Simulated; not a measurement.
Reactions of H₄NSSb, SMILES `[NH2][SbH][SH]`.

Program: an electronic-structure code. Geometries: PBE0-D4/def2-TZVP. ΔE: electronic, gas phase. CCSD(T)/CBS adds triple-zeta CCSD(T) − MP2 to the extrapolated MP2 energy (def2 sets, frozen cores). This one scheme is used for every species, atoms too. DFT in def2-TZVPP. Open shells (•) are unrestricted, without spin–orbit coupling. Spin–orbit coupling would lower the free atoms: a little for S. Elements past krypton have def2 core potentials. Bonds to Mg, Sb are less sure, by a few kJ/mol each and by 10 to 20 or more in all where they break to atoms, as the def2 sets lack core-valence functions. One conformer a species, not always the lowest.

| reaction | PBE-D4 (kJ/mol) | HF/CBS(def2) (kJ/mol) | r2SCAN-D4 (kJ/mol) |
| --- | --- | --- | --- |
| `[NH2][SbH][SH]` + CH₄ → `[CH3][SbH][NH2]` + H₂S | 88 | 83 | 88 |
| `[NH2][SbH][SH]` + NH₃ → `[NH2][SbH][NH2]` + H₂S | 72 | 65 | 70 |
| `[NH2][SbH][SH]` + ethane → `C[CH2][SbH][SH]` + NH₃ | 12 | 23 | 14 |
| `[NH2][SbH][SH]` + H₂ → `[NH2][SbH2]` + H₂S | 47 | 17 | 44 |
| `[NH2][SbH][SH]` + SiH₄ → `[NH2][SbH][SiH3]` + H₂S | 27 | 41 | 32 |
| `[NH2][SbH][SH]` + `[CH3][Mg][N](C)C` → `[CH3][SbH][NH2]` + `C[N](C)[Mg][SH]` | -61 | -86 | -71 |
| `[NH2][SbH][SH]` + CH₃OH → `C[O][SbH][NH2]` + H₂S | 35 | 32 | 32 |
| `[NH2][SbH][SH]` + H₂ → `[SH][SbH2]` + NH₃ | -27 | -50 | -28 |
| `[NH2][SbH][SH]` → 4 H• + N• + S• + Sb• | 1966 | 1175 | 1905 |
| `[NH2][SbH][SH]` + H–F → `[F][SbH][SH]` + NH₃ | -61 | -69 | -64 |

**Question.** Give the CCSD(T)/CBS values in the same order. (Estimate.)

**Answer.** Computed: 80, 67, 6, 43, 32, -72, 30, -27, 1929, -52 kJ/mol.

Largest T1 diagnostic: 0.014, for `[F][SbH][SH]`.

Wall times of runs on species here (2 to 14 atoms): PBE0-D4/def2-TZVPP single point (19 runs), 0.05 to 6 s each; r2SCAN-D4/def2-TZVPP single point (19 runs), 0.2 to 9 s each; PBE0-D4/def2-TZVP relaxation (19 runs), 0.15 to 63 s each; PBE0-D4/def2-TZVP vibrational analysis (17 runs), 0.15 s to 4.4 min each. They ran on 2 to 4 threads of various AMD EPYC, Arm Neoverse and Intel Xeon processors (where recorded). Some hosts were shared, so the times are rough. The program was a development build.
